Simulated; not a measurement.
Pu2+, 92 electrons, occupied as [Rn] 5f5 6d1 (not the ground configuration).

All-electron calculation, scalar-relativistic Kohn-Sham, PBEsol, spin-polarised, spherical densities, finite nucleus; open shells are filled with parallel spins first (spin-orbit coupling, left out, can overturn this in heavy ions); Fermi nuclear charge, rms radius 5.8948 fm. Program: a radial shooting solver on a logarithmic mesh with Libxc functionals.

Energy parts (eV):
| part | energy |
|---|---|
| total | -803863.49 |
| kinetic | 952524.56 |
| electron-nucleus | -2040205.70 |
| Hartree | 296965.19 |
| exchange-correlation | -13147.54 |

Orbitals (lengths in bohr, moments of r in powers of bohr; <r^-3> diverges for s and p1/2):
| orbital | occ. | eigenvalue (eV) | <r^-3> |
|---|---|---|---|
| 1s down | 1 | -122152.9 | - |
| 1s up | 1 | -122152.9 | - |
| 2s up | 1 | -23044.88 | - |
| 2s down | 1 | -23044.84 | - |
| 2p up | 3 | -19020.13 | 52050 |
| 2p down | 3 | -19020.10 | 52050 |
| 3s up | 1 | -5871.538 | - |
| 3s down | 1 | -5871.023 | - |
| 3p up | 3 | -4759.535 | 12730 |
| 3p down | 3 | -4758.997 | 12730 |
| 3d up | 5 | -3822.334 | 1388 |
| 3d down | 5 | -3821.904 | 1388 |
| 4s up | 1 | -1526.470 | - |
| 4s down | 1 | -1526.110 | - |
| 4p up | 3 | -1163.260 | 3386 |
| 4p down | 3 | -1162.946 | 3385 |
| 4d up | 5 | -807.5381 | 337.9 |
| 4d down | 5 | -807.1920 | 337.9 |
| 4f up | 7 | -434.5241 | 76.24 |
| 4f down | 7 | -434.0022 | 76.24 |
| 5s up | 1 | -355.1196 | - |
| 5s down | 1 | -353.3914 | - |
| 5p up | 3 | -241.5837 | 820.8 |
| 5p down | 3 | -239.3393 | 827.3 |
| 5d up | 5 | -124.6379 | 67.28 |
| 5d down | 5 | -121.8800 | 68.00 |
| 6s up | 1 | -66.5793 | - |
| 6s down | 1 | -63.6096 | - |
| 6p up | 3 | -39.1397 | 134.1 |
| 6p down | 3 | -36.6295 | 129.8 |
| 5f up | 5 | -19.7454 | 7.060 |
| 5f down | 0 | -16.7852 | 6.960 |
| 6d up | 1 | -15.0249 | 5.737 |
| 6d down | 0 | -13.3076 | 5.214 |

The highest occupied level is 6d up at -15.025 eV. The configuration is held as typed, so some empty levels lie below it. Spin moment in Bohr magnetons: 6. The density falls to 0.001 e/bohr^3 at r = 3.94 bohr. Summed over all electrons, <r^2> = 60.07 bohr^2, which gives a Langevin (diamagnetic) susceptibility term of -47.6 x 10^-6 cm^3/mol.

Cost: the calculation behind this took 0.36 s of wall time on one thread (processor not recorded).
